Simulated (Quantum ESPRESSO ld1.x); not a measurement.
The numbers below are computed, except where a source is named.
Species: Bi26+. Configuration: [Kr] 4d10 4f11 (the NIST ground configuration). Level of theory: scalar-relativistic Kohn-Sham, LDA (Slater exchange, VWN5 correlation), spin-polarised, spherical densities, point nucleus; open shells are filled with parallel spins first (ld1.x of Quantum ESPRESSO 7.5).

Unscreened Slater integrals over Kohn-Sham orbitals (cm^-1). They are taken over the spin-up orbitals. Empty in this configuration: 5p, 5s.

integral,value
"F0(5p,5p)",257250
"F2(5p,5p)",138420
"F0(5p,5s)",265540
"G1(5p,5s)",179300
"F0(5p,4f)",312160
"F2(5p,4f)",106330
"G2(5p,4f)",33703
"G4(5p,4f)",31512
"F0(5p,4d)",311580
"F2(5p,4d)",107740
"G1(5p,4d)",30896
"G3(5p,4d)",31649
"F0(5s,5s)",275200
"F0(5s,4f)",328940
"G3(5s,4f)",39488
"F0(5s,4d)",328260
"G2(5s,4d)",38806
"F0(4f,4f)",497900
"F2(4f,4f)",258380
"F4(4f,4f)",167220
"F6(4f,4f)",121880
"F0(4f,4d)",488620
"F2(4f,4d)",244400
"F4(4f,4d)",158820
"G1(4f,4d)",268300
"G3(4f,4d)",178710
"G5(4f,4d)",129400
"F0(4d,4d)",486290
"F2(4d,4d)",248480
"F4(4d,4d)",167940

Derived for the open shells (J is the average intra-shell exchange parameter used in DFT+U). 4f: F4/F2 = 0.647, F6/F2 = 0.472, J = (286 F2 + 195 F4 + 250 F6)/6435 = 21290 cm^-1.

The calculation behind this needed 0.82 s of wall time on one thread (processor not recorded).
